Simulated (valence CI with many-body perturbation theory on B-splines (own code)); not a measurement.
**E1 line list for Cf34+**

Computed by configuration interaction combined with many-body perturbation theory (CI+MBPT): four valence electrons over a frozen Dirac-Fock core [Kr] 4d10 4f14, a basis of 11 s, 11 p, 9 d, 7 f, 5 g, 2 h, 1 i functions for each j, with the one-electron correlation potential Σ1, the two-electron term Σ2, the three-electron term Σ3, Breit, model QED; selected CI, second order for the rest (own B-spline code, finite nucleus).

The last digits are not significant, and no measured levels were compared; by estimate large intervals hold to a few tenths of a per cent, small ones and those within an open d or f shell to about a per cent. The list stops below the first excitations out of the core.

Lines 1 to 8 of 8 in falling wavelength, among levels below 1826700 cm⁻¹, chosen from the strongest by gf and those to the six lowest levels. Wavelengths and rates use the calculated energies. Electric multipoles are in the length gauge, E1 and E2 with the static RPA response of the core. Weak lines are less certain than strong ones. Lines between different terms over intervals too small for the method are left out, as are lines whose strength nearly cancels. The highest levels of a list are the least certain.

Levels are named by their leading jj configuration (3d3/2^4 stands for four electrons in 3d with j = 3/2), which in mixed levels can hold well under half, so a name can repeat and another be missing.

```
λ vac (Å)                   Upper                   Lower   A (s⁻¹)  S (a.u.) with core polarisation  S without
    593.1      (5s^2 5p3/2^2) J=2  (5s 5p1/2^2 5p3/2) J=1  2.01e+06                         1.03e-03   1.21e-03
    455.3      (5s^2 5p3/2^2) J=0  (5s 5p1/2^2 5p3/2) J=1  6.12e+06                         2.85e-04   3.36e-04
    406.3      (5s^2 5p3/2^2) J=2  (5s 5p1/2^2 5p3/2) J=2  4.26e+06                         7.06e-04   8.26e-04
    162.3  (5s 5p1/2^2 5p3/2) J=2  (5s^2 5p1/2 5p3/2) J=2  1.22e+10                         1.29e-01   1.52e-01
    156.4  (5s 5p1/2^2 5p3/2) J=2  (5s^2 5p1/2 5p3/2) J=1  1.37e+10                         1.30e-01   1.53e-01
    144.2  (5s 5p1/2^2 5p3/2) J=1  (5s^2 5p1/2 5p3/2) J=2  3.81e+10                         1.69e-01   1.99e-01
    139.5  (5s 5p1/2^2 5p3/2) J=1  (5s^2 5p1/2 5p3/2) J=1  1.02e+10                         4.10e-02   4.80e-02
    64.08  (5s 5p1/2^2 5p3/2) J=1      (5s^2 5p1/2^2) J=0  5.75e+11                         2.24e-01   2.60e-01
```

The calculation behind this took 87 s (wall time) on one thread of Arm Neoverse V2. The host was shared with other jobs, which can slow a run.
